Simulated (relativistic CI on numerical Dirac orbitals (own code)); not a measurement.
Md2+: 5d photoemission

Computed with this model: Dirac-Coulomb-Breit CI, KLI orbitals optimised for each configuration, model QED, valence Slater integrals scaled by 0.9, multiplet model of photoemission in the sudden approximation; configurations [Rn] 5f13 → [Xe] 4f14 5d9 5f13 6s2 6p6; 300 K; Lorentzian 0.56 eV and Gaussian 0.6 eV FWHM. Energies are those of the free ion, without screening or charge transfer. The energies are binding energies and can lie tens of eV above those of solids. S is read from ⟨S²⟩ = S(S + 1).

Field parameters in Wybourne normalisation; cubic f-shell fields have B⁴₄ = √(5/14) B⁴₀ and B⁶₄ = −√(7/2) B⁶₀. The field is a parameter set, without covalency.

Computed curve for free ion, scaled to 100 at the maximum (points under 2 are left out and the grid is thinned):

Energy (eV), Intensity and a bar:
```
    157.6        2.0 
    158.0        2.6 
    158.4        3.5 
    158.8        5.0 #
    159.3        9.5 ##
    159.7       20.4 ######
    160.1       55.8 #################
    160.5       99.5 ##############################
    160.9       79.3 ########################
    161.3       71.3 #####################
    161.8       57.9 #################
    162.2       24.9 #######
    162.6       12.4 ###
    163.0       10.3 ###
    163.4       15.5 ####
    163.8       29.9 #########
    164.2       31.0 #########
    164.7       20.4 ######
    165.1       32.9 ##########
    165.5       45.9 ##############
    165.9       32.8 #########
    166.3       15.6 ####
    166.7       10.1 ##
    167.2       12.8 ###
    167.6       25.9 #######
    168.0       56.6 #################
    168.4       89.3 ###########################
    168.8       88.6 ###########################
    169.2       45.5 #############
    169.6       22.5 ######
    170.1       18.2 #####
    170.5       10.4 ###
    170.9        5.2 #
    171.3        3.3 
    171.7        2.5 
    176.9        2.0 
    177.3        2.9 
    177.8        4.8 #
    178.2        5.5 #
    178.6        6.9 #
    179.0       12.5 ###
    179.4       32.0 #########
    179.8       64.8 ###################
    180.3       60.9 ##################
    180.7       61.9 ##################
    181.1       46.7 ##############
    181.5       34.7 ##########
    181.9       41.9 ############
    182.3       28.8 ########
    182.7       13.8 ####
    183.2       11.4 ###
    183.6       20.8 ######
    184.0       51.5 ###############
    184.4       67.9 ####################
    184.8       35.5 ##########
    185.2       13.5 ####
    185.7        5.5 #
    186.1        3.5 
    186.5        2.6 
    186.9        2.1
```

The ground state has S = 0.50, and the centroid lies at 171.03 eV.
